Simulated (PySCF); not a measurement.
## Polarisability and C₆ of Fr⁷³⁺ (francium, charge +73)

[Ne] 3s2 3p2, high-spin 3P determinant. Computed with PySCF 2.14 in an uncontracted even-tempered set (17 s from 24 bohr⁻², ratio 2.5; 12 p from 31 bohr⁻², ratio 2.5; 4 d from 120 bohr⁻², ratio 2.7; 4 f from 180 bohr⁻², ratio 2.7), with scalar relativity by spin-free X2C-1e. Coupled (time-dependent) response in atomic units; α is the mean over directions.

```csv
method,mean α (bohr³),"α xx, yy, zz",C₆ (like pair),S(−4)
UHF,0.0008241,"0.001071, 0.0007005, 0.0007005",1.930e-05,7.433e-07
PBE0,0.0008171,"0.001064, 0.0006938, 0.0006938",1.906e-05,7.322e-07
```

S(−4) is the Cauchy moment in α(ω) = α(0) + S(−4) ω² + …

Spin-orbit coupling is absent.

α(iu) at UHF:

```csv
u (hartree),α(iu) (bohr³)
0,0.0008241
4.00,0.0008124
8.00,0.0007795
16.0,0.0006735
24.0,0.0005544
32.0,0.0004500
40.0,0.0003671
60.0,0.0002356
80.0,0.0001672
120,0.0001041
200,6.081e-05
```

A single London oscillator, α(iu) = α/(1 + u²/ω²), gives C₆ = (3/4) ω α². Matching the computed C₆ needs ω = 4 × 1.930e-05 / (3 × 0.0008241²) = 37.9 hartree.

For an ion, C₆ is the dispersion term alone; charge-induced terms of lower order in 1/R come first.

The components differ because the open shell of this determinant is not spherical; for a pure term their mean is the scalar polarisability.

Spin-orbit coupling is strong in this species (close to jj coupling), so the high-spin LS determinant is a model state, not a physical level.
